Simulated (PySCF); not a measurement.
Someone meant to run B3LYP/3-21G in PySCF on C₄H₆NO, charge -1, singlet, at a GFN2-xTB geometry (a state made from the parent by changing its charge) (in this run its highest filled SCF level lies above zero, so its values depend strongly on the basis, on diffuse functions most of all).

PySCF was given this input:
```python
from pyscf import gto, scf, dft

mol = gto.M(
    atom='''
O     1.94574608   -0.64293243   -0.49752136
C     0.76467374   -0.34890685   -0.25449092
C     0.39748364    1.11126077    0.23529176
C    -1.03841632    0.95237089    0.69813773
C    -1.47494887   -0.36740426    0.00178293
N    -0.29452621   -1.09766790   -0.35253016
H     0.48509318    1.79318743   -0.61631695
H     1.08203820    1.44488564    1.01748495
H    -1.08243356    0.82731291    1.78409789
H    -1.68815374    1.78924854    0.42315690
H    -2.07245548   -0.13772769   -0.90271006
H    -2.12112673   -0.97369554    0.65784046
''',
    basis='3-21g',
    charge=-1,
    verbose=4,
)

mf = dft.RKS(mol)
mf0 = mf
mf = mf0.density_fit(auxbasis='def2-universal-jkfit')
mf0.xc = 'b3lyp'
mf.kernel()
```

Output, abridged:

```
PySCF version 2.14.0

[INPUT] verbose = 4
[INPUT] num. atoms = 12
[INPUT] num. electrons = 46
[INPUT] charge = -1
[INPUT] spin (= nelec alpha-beta = 2S) = 0
[INPUT] symmetry False subgroup None
[INPUT] Mole.unit = angstrom
[INPUT] Symbol           X                Y                Z      unit          X                Y                Z       unit  Magmom
[...]
nuclear repulsion = 228.812022377888
number of shells = 42
number of NR pGTOs = 108
number of NR cGTOs = 66
basis = 3-21g
ecp = {}

******** <class 'pyscf.df.df_jk.DFRKS'> ********
method = DFRKS
initial guess = minao
damping factor = 0
level_shift factor = 0
DIIS = <class 'pyscf.scf.diis.CDIIS'>
diis_start_cycle = 1
diis_space = 8
diis_damp = 0
SCF conv_tol = 1e-09
SCF conv_tol_grad = None
SCF max_cycles = 50
direct_scf = False
XC library pyscf.dft.libxc version 7.1.2
    S. Lehtola, C. Steigemann, M. J. T. Oliveira, and M. A. L. Marques,  SoftwareX 7, 1–5 (2018)
XC functionals = LDA,VWN
    P. A. M. Dirac,  Math. Proc. Cambridge Philos. Soc. 26, 376 (1930)
    F. Bloch,  Z. Phys. 57, 545 (1929)
    S. H. Vosko, L. Wilk, and M. Nusair,  Can. J. Phys. 58, 1200 (1980)
radial grids:
    Treutler-Ahlrichs [JCP 102, 346 (1995); DOI:10.1063/1.469408] (M4) radial grids

becke partition: Becke, JCP 88, 2547 (1988); DOI:10.1063/1.454033
pruning grids: <function nwchem_prune>
grids dens level: 3
symmetrized grids: False
atomic radii adjust function: <function treutler_atomic_radii_adjust>
small_rho_cutoff = 0
Set gradient conv threshold to 3.16228e-05
Initial guess from minao.
tot grids = 143304
init E= -282.527503319285
[...]
cycle= 1 E= -281.815577878686  delta_E= 0.712  |g|= 0.986  |ddm|= 3.65
[...]
cycle= 2 E= -278.890487879297  delta_E= 2.93  |g|= 2.86  |ddm|= 13.7
[...]
cycle= 3 E= -281.770797716346  delta_E= -2.88  |g|= 0.988  |ddm|= 13.6
[...]
cycle= 4 E= -282.01188670583  delta_E= -0.241  |g|= 0.261  |ddm|= 1.22
[...]
cycle= 5 E= -282.006587369585  delta_E= 0.0053  |g|= 0.321  |ddm|= 0.886
[...]
cycle= 6 E= -282.030173687141  delta_E= -0.0236  |g|= 0.0338  |ddm|= 0.466
[...]
cycle= 7 E= -282.030423179284  delta_E= -0.000249  |g|= 0.0155  |ddm|= 0.0609
[...]
cycle= 8 E= -282.030482700985  delta_E= -5.95e-05  |g|= 0.00245  |ddm|= 0.0268
[...]
cycle= 9 E= -282.030484502159  delta_E= -1.8e-06  |g|= 0.000932  |ddm|= 0.00499
[...]
cycle= 10 E= -282.030484696205  delta_E= -1.94e-07  |g|= 0.000259  |ddm|= 0.00138
[...]
cycle= 11 E= -282.030484712615  delta_E= -1.64e-08  |g|= 2.89e-05  |ddm|= 0.000401
[...]
cycle= 12 E= -282.030484712807  delta_E= -1.92e-10  |g|= 1.66e-05  |ddm|= 7.26e-05
[...]
Extra cycle  E= -282.030484712532  delta_E= 2.75e-10  |g|= 3.88e-05  |ddm|= 6.54e-05
converged SCF energy = -282.030484712532
```

Task: Find the mistake and give the fix.

Result: xc was set on the first object after density_fit() had made a second one. The run ends without an error, but with the wrong result: -282.03048 Eh against -284.42361 Eh for the correct input (2.39 Eh). Signs: functional in use LDA,VWN in place of b3lyp. Mend: set xc ahead of density_fit(), or drop density_fit() as below (the correct energy quoted is from this input, without density fitting).
```diff
 mf = dft.RKS(mol)
-mf0 = mf
-mf = mf0.density_fit(auxbasis='def2-universal-jkfit')
-mf0.xc = 'b3lyp'
+mf.xc = 'b3lyp'
 mf.kernel()
```
